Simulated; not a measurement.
Values are calculated unless marked as measured or tabulated.
Species: U3+. Configuration: [Rn] 5f3.

Level of theory: non-relativistic Kohn-Sham, LDA (Slater exchange, Perdew-Wang correlation), spin-polarised, spherical densities, point nucleus; open shells are filled with parallel spins first (spin-orbit coupling, left out, can overturn this in heavy ions); relativity is left out, which matters for an element this heavy (a radial shooting solver on a logarithmic mesh with Libxc functionals).

Energy parts (hartree):
| part | energy |
|---|---|
| total | -25657.1189 |
| kinetic | 25650.0304 |
| electron-nucleus | -60801.0887 |
| Hartree | 9918.3737 |
| exchange-correlation | -424.4342 |

Orbitals (lengths in bohr, moments of r in powers of bohr):
| orbital | occ. | eigenvalue (hartree) | <r^2> |
|---|---|---|---|
| 1s down | 1 | -3690.170 | 0.0003612 |
| 1s up | 1 | -3690.170 | 0.0003612 |
| 2s up | 1 | -640.5944 | 0.005546 |
| 2s down | 1 | -640.5931 | 0.005546 |
| 2p up | 3 | -619.9242 | 0.004071 |
| 2p down | 3 | -619.9234 | 0.004071 |
| 3s up | 1 | -161.9378 | 0.03344 |
| 3s down | 1 | -161.9239 | 0.03344 |
| 3p up | 3 | -151.7983 | 0.03050 |
| 3p down | 3 | -151.7854 | 0.03049 |
| 3d up | 5 | -132.7955 | 0.02307 |
| 3d down | 5 | -132.7857 | 0.02307 |
| 4s up | 1 | -41.34418 | 0.1507 |
| 4s down | 1 | -41.33650 | 0.1507 |
| 4p up | 3 | -36.66958 | 0.1512 |
| 4p down | 3 | -36.66158 | 0.1512 |
| 4d up | 5 | -27.93999 | 0.1502 |
| 4d down | 5 | -27.93100 | 0.1502 |
| 4f up | 7 | -15.84582 | 0.1420 |
| 4f down | 7 | -15.83335 | 0.1419 |
| 5s up | 1 | -9.66034 | 0.6394 |
| 5s down | 1 | -9.60728 | 0.6377 |
| 5p up | 3 | -7.85569 | 0.6990 |
| 5p down | 3 | -7.79962 | 0.6971 |
| 5d up | 5 | -4.70631 | 0.8783 |
| 5d down | 5 | -4.64438 | 0.8761 |
| 6s up | 1 | -2.14660 | 3.080 |
| 6s down | 1 | -2.09923 | 3.127 |
| 6p up | 3 | -1.62854 | 3.814 |
| 6p down | 3 | -1.58950 | 3.892 |
| 5f up | 3 | -1.19997 | 1.932 |
| 5f down | 0 | -1.13830 | 1.988 |

The highest occupied level is 5f up at -32.653 eV. The density falls to 0.001 e/bohr^3 at r = 3.64 bohr. The spin density at the nucleus is -0.255 e/bohr^3 (1s 0.002, 2s -0.169, 3s -0.301, 4s -0.029, 5s -1.818, 6s 2.059). The electron density at the nucleus is 5.613e+05 e/bohr^3.

The run behind this needed 1.6 s (wall time) on one thread (processor not recorded).
